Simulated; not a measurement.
Computed with an electronic-structure code on PBE0-D4/def2-TZVP structures; ΔE is electronic, products minus reactants. CBS: MP2 limit from def2 TZ/QZ plus the TZ coupled-cluster correction, frozen cores. This one scheme is used for every species. One conformer a species, not always the lowest.

Consider the formal exchange of groups at a C–C bond: `NCc1ccccc1` + `FBF` → `FB(F)c1ccccc1` + CH₃NH₂.

```csv
species,CCSD(T)/CBS(def2) energy (Eh)
`NCc1ccccc1`,-326.48602
`FBF`,-225.09427
`FB(F)c1ccccc1`,-455.84539
CH₃NH₂,-95.75281
```

**Question.** Work out ΔE.

**Answer.** ΔE = (-455.84539) + (-95.75281) − (-326.48602) − (-225.09427) = -0.01791 Eh = -11.2 kcal/mol.

Largest T1 diagnostic among the species: 0.013.

Leaving LDA and LC-ωPBE aside and taking each functional with its dispersion term where it has one, the values, not all of them listed here, spread over 2.9 kcal/mol, from B97M-V to revPBE-D4. LDA lies +1.0 kcal/mol from PBE without D4. The D4 term adds +1.0 kcal/mol with B3LYP and +0.6 kcal/mol with PBE0; it sums over pairs of atoms, weighted by their polarisabilities, and B3LYP, whose exchange is more repulsive, gets the larger term.

B3LYP here is the variant with VWN-RPA as its local correlation; programs differ in this.

Wall-clock times of runs on species here: PBE0-D4/def2-TZVP vibrational analysis (3 runs), 14 s to 2.5 min each. They ran on 2 threads of AMD EPYC 7R13 (where recorded), plus one NVIDIA H100 GPU for one of the runs. Some shared hosts and GPUs; development build.
